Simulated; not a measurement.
The polonium ion Po16+, 68 electrons, occupied as [Xe] 4f14 (the NIST ground configuration).

Calculated with a radial shooting solver on a logarithmic mesh with Libxc functionals: non-relativistic Kohn-Sham, r2SCAN, spin-polarised, spherical densities, point nucleus; meta-GGA in the generalised Kohn-Sham scheme; relativity is left out, which matters for an element this heavy.

Energy parts (eV):
part                       energy
total                  -560499.72
kinetic                 560389.73
electron-nucleus      -1310524.49
Hartree                 199575.20
exchange-correlation     -9940.16

Orbitals (lengths in bohr, moments of r in powers of bohr):
orbital,occ.,eigenvalue (eV),<r^2>
1s,2,-83497.52,0.0004337
2s,2,-14457.24,0.006708
2p,6,-13942.70,0.004941
3s,2,-3742.257,0.04099
3p,6,-3496.496,0.03762
3d,10,-3038.864,0.02878
4s,2,-1104.740,0.1900
4p,6,-994.5735,0.1930
4d,10,-791.2431,0.1973
4f,14,-515.0257,0.2006
5s,2,-431.9312,0.7888
5p,6,-389.6898,0.8519

The highest occupied level is 5p at -389.69 eV. Summed over all electrons, <r^2> = 13.65 bohr^2, which gives a Langevin (diamagnetic) susceptibility term of -10.8 x 10^-6 cm^3/mol. The density falls to 0.001 e/bohr^3 at r = 1.93 bohr. The electron density at the nucleus is 4.264e+05 e/bohr^3. Virial ratio -V/T = 2.00020.

Run time: the calculation behind this took 0.51 s of wall time on one thread (processor not recorded).
